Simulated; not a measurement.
All-electron atom: the francium ion Fr2+ in [Hg] 6p4 7d1 (not the ground configuration).

Method: scalar-relativistic Kohn-Sham, PBE, spin-polarised, spherical densities, point nucleus; open shells are filled with parallel spins first (spin-orbit coupling, left out, can overturn this in heavy ions); computed with a radial shooting solver on a logarithmic mesh with Libxc functionals.

Energy parts (hartree):
part                       energy
total                 -24256.8185
kinetic                27952.1203
electron-nucleus      -60884.4379
Hartree                 9102.6359
exchange-correlation    -427.1369

Orbitals (lengths in bohr, moments of r in powers of bohr):
orbital,occ.,eigenvalue (hartree),<r^4>
1s up,1,-3727.997,2.616e-07
1s down,1,-3727.995,2.616e-07
2s up,1,-682.6849,0.00003681
2s down,1,-682.6838,0.00003681
2p up,3,-576.9242,0.00003194
2p down,3,-576.9224,0.00003194
3s up,1,-169.0455,0.001307
3s down,1,-169.0441,0.001307
3p up,3,-139.2533,0.001506
3p down,3,-139.2517,0.001506
3d up,5,-111.2460,0.001158
3d down,5,-111.2445,0.001158
4s up,1,-41.55043,0.02740
4s down,1,-41.54807,0.02740
4p up,3,-31.80386,0.03737
4p down,3,-31.80138,0.03736
4d up,5,-21.26799,0.04835
4d down,5,-21.26522,0.04834
4f up,7,-9.83161,0.06418
4f down,7,-9.82857,0.06414
5s up,1,-9.00510,0.5577
5s down,1,-8.99842,0.5573
5p up,3,-6.12787,0.9409
5p down,3,-6.12135,0.9365
5d up,5,-2.96678,2.298
5d down,5,-2.95475,2.242
6s up,1,-1.86120,15.27
6s down,1,-1.80607,15.10
6p up,3,-1.21214,33.60
6p down,1,-1.14946,35.18
7d up,1,-0.26535,3197

The highest occupied level is 7d up at -7.221 eV. The density falls to 0.001 e/bohr^3 at r = 3.78 bohr. Summed over all electrons, <r^2> = 98.89 bohr^2, which gives a Langevin (diamagnetic) susceptibility term of -78.3 x 10^-6 cm^3/mol.

The run behind this took 0.29 s (wall time) on one thread (processor not recorded).
